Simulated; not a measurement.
An input meant for AlCl2(NCS) (AlCSNCl₂) (charge 0, singlet; atoms displaced at random, 0.15 Å in each coordinate).

```yaml
crystal:
  periodic: [false, false, false]
  atoms:
    - {symbol: Al, position_ang: [0.443347, 1.007065, -0.145337]}
    - {symbol: Cl, position_ang: [2.743699, 1.019402, -0.122476]}
    - {symbol: Cl, position_ang: [-0.331511, 2.873763, 0.222649]}
    - {symbol: N, position_ang: [0.047881, -0.660389, -0.144383]}
    - {symbol: C, position_ang: [-1.163034, -1.789665, 0.005354]}
    - {symbol: S, position_ang: [-1.703793, -2.900807, 0.043957]}
basis:
  gaussian: {orbitals: STO-3G}
magnetization: {spin_polarized: true, initial_magnetization: 1}
hamiltonian: {xc: {name: revPBE}, pseudopotentials: {relativity: none}}
scf: {omitted_lower_state_checks: [starts]}
```

```sh
$ dft run in.yaml --threads 2 --pin off --events-out ev --progress --plain --max-ram 32768MiB --backend cpu
```

It prints (some lines left out):

```
Error: a molecule whose nuclei and cores have a total charge of 76 cannot have a net charge of 0 together with 1 unpaired electrons
```

Q: What is wrong with this run?

A: The number of unpaired electrons doesn't fit the electron count. The program refused the input.

Timing: the calculation behind this (6 atoms in its input) lasted 0.05 s of wall time on 2 threads of AMD EPYC 7R13. The host was shared with other jobs. The program was a development build.
